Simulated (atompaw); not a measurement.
Varying the PAW (atompaw) potential for californium

Base potential:

- Element: Cf
- Generator: atompaw 4.2.0.5
- Type: PAW
- Functional: PBEsol
- Relativity: scalar-relativistic
- Frozen core: [Xe] 4f14 5d10 6s2
- Valence charge: 18
- Reference configuration: 5f10 6p6 6d1 7s1 7p0
- Partial waves: 7s (bound): rc 3.00 bohr; 7s channel at 3.2 Ry: rc 3.00 bohr; 6p (bound): rc 3.00 bohr; 7p (bound, empty): rc 2.95 bohr; 6d (bound): rc 3.00 bohr; 6d channel at 2.85 Ry: rc 3.00 bohr; 5f (bound): rc 1.10 bohr; 5f channel at 0.7 Ry: rc 1.10 bohr
- Local potential: troulliermartins scheme with l = 4 at 0 Ry, radius 2.65 bohr
- Core correction: smooth core density matched at 2.85 bohr
- Augmentation charge: sinc compensation charge, radius 2.80 bohr; PAW radius 3.00 bohr; waves and projectors: custom polynom gramschmidtortho

Cutoffs, loose and tight: the cutoffs (Ry, on a coarse ladder) from which the occupation-weighted sum of valence levels, in a spherical-Bessel basis at the reference potential, stays within 10 and 1 mRy of its value at 400 Ry. They see the waves, projectors and local potential, not the compensation charge or the core. A dash means not determined.

A true bound ghost makes a file unfit for plane-wave use even where its test errors are small: the radial tests pick states by their node count and pass the ghost by.

| change | outcome | cutoff, loose | cutoff, tight | bound ghosts |
| --- | --- | --- | --- | --- |
| base | generated | 160 Ry | 260 Ry | s |
| all radii scaled by about 0.96 (s 2.88, p 2.88, d 2.88, f 1.06 bohr); local potential troulliermartins scheme with l = 4 at 0 Ry, radius 2.54 bohr; augmentation sinc compensation charge, radius 2.68 bohr; PAW radius 2.88 bohr; waves and projectors: custom polynom gramschmidtortho; core correction smooth core density matched at 2.72 bohr | generated | 160 Ry | 260 Ry | s |
| all radii scaled by about 1.12 (s 3.36, p 3.36, d 3.36, f 1.24 bohr); local potential troulliermartins scheme with l = 4 at 0 Ry, radius 2.96 bohr; augmentation sinc compensation charge, radius 3.14 bohr; PAW radius 3.36 bohr; waves and projectors: custom polynom gramschmidtortho; core correction smooth core density matched at 3.18 bohr | failed: atompaw: The overlap operator has at least one negative eigenvalue! | – | – | – |
| all radii scaled by about 1.19 (s 3.56, p 3.56, d 3.56, f 1.30 bohr); local potential troulliermartins scheme with l = 4 at 0 Ry, radius 3.14 bohr; augmentation sinc compensation charge, radius 3.32 bohr; PAW radius 3.56 bohr; waves and projectors: custom polynom gramschmidtortho; core correction smooth core density matched at 3.38 bohr | failed: atompaw: The overlap operator has at least one negative eigenvalue! | – | – | – |
| all radii scaled by about 1.27 (s 3.82, p 3.82, d 3.82, f 1.40 bohr); local potential troulliermartins scheme with l = 4 at 0 Ry, radius 3.36 bohr; augmentation sinc compensation charge, radius 3.56 bohr; PAW radius 3.82 bohr; waves and projectors: custom polynom gramschmidtortho; core correction smooth core density matched at 3.62 bohr | failed: atompaw: The overlap operator has at least one negative eigenvalue! | – | – | – |

What comes out with this change to the base: all radii scaled by about 0.85 (s 2.54, p 2.54, d 2.54, f 0.94 bohr); local potential troulliermartins scheme with l = 4 at 0 Ry, radius 2.24 bohr; augmentation sinc compensation charge, radius 2.38 bohr; PAW radius 2.54 bohr; waves and projectors: custom polynom gramschmidtortho; core correction smooth core density matched at 2.42 bohr?

outcome: generated; cutoff, loose: 200 Ry; cutoff, tight: 300 Ry; bound ghosts: s.

What comes out with this change to the base: all radii scaled by about 0.76 (s 2.28, p 2.28, d 2.28, f 0.84 bohr); local potential troulliermartins scheme with l = 4 at 0 Ry, radius 2.00 bohr; augmentation sinc compensation charge, radius 2.12 bohr; PAW radius 2.28 bohr; waves and projectors: custom polynom gramschmidtortho; core correction smooth core density matched at 2.16 bohr?

outcome: generated; cutoff, loose: 200 Ry; cutoff, tight: 260 Ry; bound ghosts: s.

Reading the sweep of the scale of all radii (base = 1) (base included, trends over the rows without a ghost): Bound ghosts are found at 0.76, 0.85, 0.96, 1. Every judged row has one, so this setting neither creates nor removes them. The generation fails at 1.12, 1.19, 1.27.

Time and hardware: 7 timed runs behind this (3 unconverged or failed) lasted 67 to 68 s of wall time each (median 67 s), on one thread (processor not recorded).
